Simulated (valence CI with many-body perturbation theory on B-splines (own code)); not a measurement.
**Hyperfine factors and g values of Bk31+**

Computed by valence CI with perturbative core correlation (CI+MBPT): six valence electrons over a frozen Dirac-Fock core [Kr] 4d10 4f14, radial functions for each j: 9 s, 9 p, 8 d, 6 f, 3 g, 1 h, with the one-electron correlation potential Σ1, the two-electron term Σ2, the three-electron term Σ3, Breit, model QED; selected CI, second order for the rest, scaled by the run's own slope (own B-spline code, finite nucleus).

The last digits are not significant, and no measured levels were compared; by estimate large intervals hold to a few tenths of a per cent, small ones and those within an open d or f shell to about a per cent. Among the levels kept, up to 320 cm⁻¹ of a level comes from second order outside the variational space, and about a tenth of that is noise between levels of different J, which matters for small intervals. The list stops below the first excitations out of the core.

A/g_I is the dipole constant over the nuclear g factor μ/I (μ in nuclear magnetons, uniformly magnetised nucleus), B/Q the quadrupole constant per barn. Both hold the static response of the core; the bare values leave it out. Large factors of s and p1/2 electrons are usually good to 5 to 10 %; those of open d and f shells near neutrality can be off by tens of per cent, and small factors of p3/2, d and f electrons come from cancelling terms and can be off by a factor of two or in sign, in half-filled shells by more. B is blank for J = 1/2, where it vanishes, and for nearly pure S terms. Energies count from the lowest level. Levels with J = 0 are left out.

Levels are named by their leading jj configuration (3d3/2^4 stands for four electrons in 3d with j = 3/2), which in mixed levels can hold well under half, so a name can repeat and another be missing.

| Level | E (cm⁻¹) | g | A/g_I (MHz) | A/g_I bare | B/Q (MHz/b) | B/Q bare |
| --- | --- | --- | --- | --- | --- | --- |
| (5s^2 5p1/2^2 5p3/2^2) J=2 | 0 | 1.341 | 37500 | 34400 | 8290 | 7920 |
| (5s^2 5p1/2 5p3/2^3) J=1 | 776180 | 1.499 | -113000 | -111000 | -43400 | -41200 |
| (5s^2 5p1/2 5p3/2^3) J=2 | 799790 | 1.154 | 189000 | 181000 | -95200 | -90500 |
| (5s^2 5p1/2^2 5p3/2 5d3/2) J=2 | 954250 | 1.048 | 29000 | 27000 | -1700 | -1710 |
| (5s^2 5p1/2^2 5p3/2 5d3/2) J=1 | 971940 | 1.128 | 23100 | 21100 | -37800 | -35500 |
| (5s^2 5p1/2^2 5p3/2 5d3/2) J=3 | 975080 | 1.106 | 27400 | 25300 | 88300 | 83200 |
| (5s^2 5p1/2^2 5p3/2 5d5/2) J=4 | 1102200 | 1.260 | 17300 | 15900 | 90300 | 84500 |
| (5s^2 5p1/2^2 5p3/2 5d5/2) J=2 | 1118700 | 1.255 | 22500 | 21200 | -56600 | -54000 |
| (5s^2 5p1/2^2 5p3/2 5d5/2) J=3 | 1177200 | 1.199 | 15500 | 14400 | 1770 | 922 |
| (5s^2 5p1/2^2 5p3/2 5d5/2) J=1 | 1196000 | 1.053 | -21900 | -20000 | 10600 | 9690 |
| (5s 5p1/2^2 5p3/2^3) J=2 | 1421600 | 1.483 | 454000 | 435000 | -85100 | -80900 |
| (5s 5p1/2^2 5p3/2^3) J=1 | 1486400 | 1.176 | -369000 | -357000 | -29400 | -27900 |

Timing: the run behind this needed 8.7 min of wall time on one thread of Intel Xeon at 2.3 GHz. The host was shared with other jobs.
